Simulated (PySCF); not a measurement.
Geometries of 2 isomers of C5H8FN, from PBE0-D3(BJ)/def2-SVP geometry optimisation, gas phase (PySCF). One conformer each, no zero-point energy, no frequencies.

Question: Which is lower in electronic energy at this level?
A.
```xyz
15
angstrom
C     -2.005    0.654   -0.032
C     -0.529    0.694   -0.393
C      0.071   -0.695   -0.557
C      1.548   -0.689   -0.915
F      1.992   -1.973   -1.097
C      2.362   -0.043    0.129
N      2.980    0.472    0.959
H     -2.168    0.122    0.918
H     -2.415    1.668    0.080
H     -2.595    0.138   -0.806
H     -0.390    1.266   -1.327
H      0.028    1.244    0.385
H     -0.053   -1.284    0.367
H     -0.444   -1.248   -1.359
H      1.713   -0.134   -1.856
```
B.
```xyz
15
angstrom
N      2.467    1.685    1.430
C      2.113    0.682    0.972
C      1.628   -0.560    0.380
C      0.340   -0.372   -0.424
C     -0.830    0.125    0.411
C     -2.107    0.247   -0.385
F     -2.461   -0.977   -0.906
H      2.427   -0.969   -0.259
H      1.472   -1.287    1.194
H      0.074   -1.337   -0.881
H      0.530    0.328   -1.256
H     -1.005   -0.564    1.256
H     -0.598    1.109    0.853
H     -1.983    0.954   -1.224
H     -2.934    0.607    0.250
```

Answer: B. That is `C(CCC#N)CF` (5-fluorovaleronitrile), 4.1 kcal/mol below the other.

| SMILES | atoms numbered as above | E (Eh) | relative (kcal/mol) | relative (kJ/mol) | dipole (D) |
| --- | --- | --- | --- | --- | --- |
| N#CCCCCF | [N:1]#[C:2][CH2:3][CH2:4][CH2:5][CH2:6][F:7] | -349.27973 | 0.0 | 0.0 | 2.19 |
| CCC[C@H](F)C#N | [CH3:1][CH2:2][CH2:3][C@H:4]([F:5])[C:6]#[N:7] | -349.27314 | 4.1 | 17.3 | 3.62 |

Run times: two timed runs behind this (PBE0-D3(BJ)/def2-SVP geometry optimisation; inputs of 15 atoms) took 36 s of wall time each, on one thread of Arm Neoverse V2 (where recorded). Some hosts were shared, so the times are rough.
